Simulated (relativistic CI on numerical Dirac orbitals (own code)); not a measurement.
# Mt14+: computed level list

These numbers are calculated, not measured: Dirac-Coulomb-Breit CI, separate exchange-only KLI orbitals for each configuration, model QED (radiative potential, 1s self-energy scaled to tabulated hydrogen-like ionisation energies), unscaled Slater integrals (own radial code, finite nucleus).

Configuration list (outside the closed core [Xe] 4f14): 5d10 5f9 6s2 6p6, 5d10 5f11 6s2 6p4, 5d10 5f10 6s2 6p5, 5d10 5f11 6p6, 5d10 5f10 6s 6p6, 5d10 5f11 6s 6p5, 5d10 5f10 6s2 6p4 7s, 5d10 5f10 6s 6p5 7s, 5d9 5f10 6s2 6p6, 5d10 5f10 6p6 7s, 5d10 5f9 6s 6p6 7s, 5d10 5f7 6s2 6p6 7s2. Levels of other configurations are missing.

```
No.      Configuration  Term     J  E (cm⁻¹)   %  Next component (%)  Landé g
 41  5d10 5f11 6s2 6p4   4I°  15/2   66275.1  31              29 6H°    1.177
 42  5d10 5f11 6s2 6p4   4G°   5/2   66523.0  24              16 6H°    0.909
 43  5d10 5f11 6s2 6p4   6G°  11/2   67104.8  27              21 4H°    1.191
 44  5d10 5f11 6s2 6p4   6P°   7/2   67642.9  28              19 4D°    1.340
 45  5d10 5f11 6s2 6p4   2F°   7/2   67710.1  21              20 4F°    1.196
 46  5d10 5f11 6s2 6p4   4G°   9/2   68106.9  24              17 2G°    1.122
 47  5d10 5f11 6s2 6p4   2H°  11/2   70156.7  25              18 4G°    1.147
 48  5d10 5f11 6s2 6p4   4L°  19/2   70248.1  52              28 2M°    1.123
 49  5d10 5f11 6s2 6p4   4H°  13/2   70742.7  28              26 4I°    1.135
 50  5d10 5f11 6s2 6p4   4G°   7/2   70957.8  18              16 2F°    1.056
 51  5d10 5f11 6s2 6p4   4K°  17/2   71070.1  34              34 2L°    1.100
 52  5d10 5f11 6s2 6p4   4F°   3/2   71336.1  26              19 2P°    1.073
 53  5d10 5f11 6s2 6p4   4D°   5/2   71398.0  23              16 6D°    1.233
 54  5d10 5f11 6s2 6p4   4D°   7/2   72494.8  22              19 4F°    1.199
 55  5d10 5f11 6s2 6p4   4D°   3/2   74380.8  36              21 4P°    1.276
 56  5d10 5f11 6s2 6p4   4F°   5/2   74630.1  24              15 2D°    1.093
 57  5d10 5f11 6s2 6p4   2D°   3/2   75361.9  24              22 4P°    1.163
 58  5d10 5f11 6s2 6p4   2K°  15/2   75893.3  23              23 4I°    1.085
 59  5d10 5f11 6s2 6p4   4G°  11/2   76923.8  25              21 2I°    1.106
 60  5d10 5f11 6s2 6p4   4F°   9/2   77009.8  21              19 2H°    1.106
 61  5d10 5f11 6s2 6p4   2H°  11/2   77292.7  28              21 4G°    1.126
 62  5d10 5f11 6s2 6p4   6F°  11/2   79311.3  20              15 2I°    1.168
 63  5d10 5f11 6s2 6p4   4F°   9/2   80137.5  24              14 4G°    1.204
 64  5d10 5f11 6s2 6p4   4F°   7/2   80360.1  21              18 2G°    1.098
 65  5d10 5f11 6s2 6p4   4P°   3/2   81518.7  20              18 4D°    1.344
 66  5d10 5f11 6s2 6p4   4D°   1/2   81714.5  31              27 2P°    1.115
 67  5d10 5f11 6s2 6p4   2I°  13/2   82672.3  32              19 2K°    1.047
 68  5d10 5f11 6s2 6p4   2H°   9/2   82928.2  18              16 2G°    1.106
 69  5d10 5f11 6s2 6p4   2D°   5/2   83282.1  21              21 2F°    1.088
 70  5d10 5f11 6s2 6p4   2I°  13/2   84221.1  24              22 4I°    1.080
 71  5d10 5f11 6s2 6p4   4F°   3/2   84278.0  23              16 4D°    1.118
 72  5d10 5f11 6s2 6p4   6F°  11/2   84884.5  26              19 4I°    1.165
 73  5d10 5f11 6s2 6p4   2K°  15/2   84951.1  36              26 4I°    1.092
 74  5d10 5f11 6s2 6p4   4F°   9/2   85004.9  31              23 4G°    1.164
 75  5d10 5f11 6s2 6p4   2F°   7/2   85761.9  18              17 4F°    1.191
 76  5d10 5f11 6s2 6p4   4K°  17/2   85963.1  41              38 2L°    1.096
 77  5d10 5f11 6s2 6p4   4D°   5/2   86104.1  20              19 4F°    1.261
 78  5d10 5f11 6s2 6p4   4I°  13/2   86677.3  32              17 2I°    1.103
 79  5d10 5f11 6s2 6p4   4D°   1/2   87328.5  33              30 2P°    0.650
 80  5d10 5f11 6s2 6p4   4P°   1/2   89139.1  46              18 4D°    1.777
 81  5d10 5f11 6s2 6p4   2H°  11/2   89614.0  38              22 2I°    1.021
 82  5d10 5f11 6s2 6p4   2F°   5/2   89666.2  23              18 4D°    1.141
 83  5d10 5f11 6s2 6p4   4M°  21/2   90402.2  72              28 2N°    1.114
 84  5d10 5f11 6s2 6p4   2L°  17/2   91001.4  47              28 4K°    1.076
 85  5d10 5f11 6s2 6p4   4G°   7/2   91179.1  23              19 2F°    1.072
 86  5d10 5f11 6s2 6p4   2I°  13/2   91424.7  34              29 2K°    1.047
 87  5d10 5f11 6s2 6p4   4D°   5/2   91478.5  21              20 2F°    1.113
 88  5d10 5f11 6s2 6p4   4F°   9/2   91669.1  24              16 4H°    1.140
 89  5d10 5f11 6s2 6p4   2D°   3/2   92147.5  30              22 4F°    0.974
 90  5d10 5f11 6s2 6p4   2G°   7/2   92560.5  21              18 4H°    0.994
 91  5d10 5f11 6s2 6p4   4D°   1/2   92850.0  39              27 6F°    0.364
 92  5d10 5f11 6s2 6p4   4I°   9/2   93463.3  26              25 2H°    0.962
 93  5d10 5f11 6s2 6p4   2K°  15/2   93487.1  40              22 4I°    1.059
 94  5d10 5f11 6s2 6p4   2M°  19/2   95684.9  44              34 4L°    1.090
 95  5d10 5f11 6s2 6p4   2H°   9/2   96048.7  28              25 2G°    0.995
 96  5d10 5f11 6s2 6p4   2F°   7/2   96664.1  21              19 4G°    1.053
 97  5d10 5f11 6s2 6p4   4K°  15/2   97043.6  24              23 2K°    1.088
 98  5d10 5f11 6s2 6p4   2H°  11/2   97173.3  24              22 2I°    1.051
 99  5d10 5f11 6s2 6p4   2D°   5/2   97724.8  32              16 2F°    1.079
100  5d10 5f11 6s2 6p4   4H°   7/2   98080.4  19              18 2G°    1.036
101  5d10 5f11 6s2 6p4   4F°   5/2   98839.2  23              14 2F°    1.067
102  5d10 5f11 6s2 6p4   2P°   3/2   98919.3  22              20 2D°    1.254
103  5d10 5f11 6s2 6p4   4D°   7/2  100095.3  23              16 2F°    1.196
104  5d10 5f11 6s2 6p4   4H°  13/2  100694.1  21              20 4I°    1.107
105  5d10 5f11 6s2 6p4   2H°  11/2  101431.2  19              18 4I°    1.075
106  5d10 5f11 6s2 6p4   4G°   9/2  102706.6  18              17 2G°    1.068
107  5d10 5f11 6s2 6p4   2I°  11/2  102715.8  27              24 2H°    1.014
108  5d10 5f11 6s2 6p4   4D°   3/2  102729.4  28              25 4P°    1.367
109  5d10 5f11 6s2 6p4   2H°   9/2  103611.4  23              14 4I°    1.039
110  5d10 5f11 6s2 6p4   2F°   7/2  103956.3  25              15 2G°    1.092
```

Energies count from the lowest computed level; ° marks odd parity.

The mean weight of the leading LS term, summed over parents, in these 70 levels is 28 %, and that of the leading jj configuration (from the same eigenvectors) 81 %, so jj coupling describes them better and the LS labels are nominal.

At this charge energies of transitions that change n are usually good to better than 1 %, and those within a shell (Δn = 0) to a few per cent. Terms inside the open d or f shell come out 10 to 20 % too wide with unscaled integrals. Levels and lines within the n = 5 or 6 shells can be off by up to 10 % or somewhat more, and those that change n by about 2 %, since core polarisation is missing. The computed lowest level isn't the tabulated ground level, which NIST ASD gives as 5f9 6H°15/2.

LS names give the leading component of a level, which can be under half, so a name can repeat, a term be missing and a line seem to break the LS rules.

Timing: the calculation behind this needed 26 s on one thread (processor not recorded).
